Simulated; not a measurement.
Os II, configuration [Xe] 4f14 5d5.75 6s1 6d0.25 (fractional occupations, a model configuration). Method: Dirac Kohn-Sham, PBE, spin-unpolarised, spherical densities, point nucleus; open shells fill j = l - 1/2 first; computed with a radial shooting solver on a logarithmic mesh with Libxc functionals.

Unscreened Slater integrals over Kohn-Sham orbitals (eV). Large and small components are both included. Empty in this configuration: 6d5/2.

integral           value
F0(6d3/2,6d3/2)   3.5111
F2(6d3/2,6d3/2)   1.8728
F0(6d3/2,6s1/2)   4.4211
G2(6d3/2,6s1/2)  0.41336
F0(6d3/2,5d5/2)   4.5618
F2(6d3/2,5d5/2)  0.70903
G2(6d3/2,5d5/2)  0.19844
G4(6d3/2,5d5/2)  0.15632
F0(6d3/2,5d3/2)   4.5716
F2(6d3/2,5d3/2)  0.68168
G0(6d3/2,5d3/2)  0.16872
G2(6d3/2,5d3/2)  0.19629
F0(6d3/2,6d5/2)   3.4755
F2(6d3/2,6d5/2)   1.8545
G2(6d3/2,6d5/2)   1.8533
G4(6d3/2,6d5/2)   1.2304
F0(6s1/2,6s1/2)   8.9413
F0(6s1/2,5d5/2)   10.388
G2(6s1/2,5d5/2)   2.8916
F0(6s1/2,5d3/2)   10.473
G2(6s1/2,5d3/2)   2.6976
F0(6s1/2,6d5/2)   4.3375
G2(6s1/2,6d5/2)  0.35565
F0(5d5/2,5d5/2)   14.021
F2(5d5/2,5d5/2)   7.1587
F4(5d5/2,5d5/2)   4.6884
F0(5d5/2,5d3/2)   14.273
F2(5d5/2,5d3/2)   7.2887
G2(5d5/2,5d3/2)   7.2805
G4(5d5/2,5d3/2)   4.7722
F0(5d5/2,6d5/2)   4.4790
F2(5d5/2,6d5/2)  0.68437
F4(5d5/2,6d5/2)  0.26840
G0(5d5/2,6d5/2)  0.17442
G2(5d5/2,6d5/2)  0.20243
G4(5d5/2,6d5/2)  0.15792
F0(5d3/2,5d3/2)   14.539
F2(5d3/2,5d3/2)   7.4389
F0(5d3/2,6d5/2)   4.4889
F2(5d3/2,6d5/2)  0.65916
G2(5d3/2,6d5/2)  0.20233
G4(5d3/2,6d5/2)  0.15636
F0(6d5/2,6d5/2)   3.4413
F2(6d5/2,6d5/2)   1.8387
F4(6d5/2,6d5/2)   1.2216

Timing: the run behind this took 0.2 s on one thread (processor not recorded).
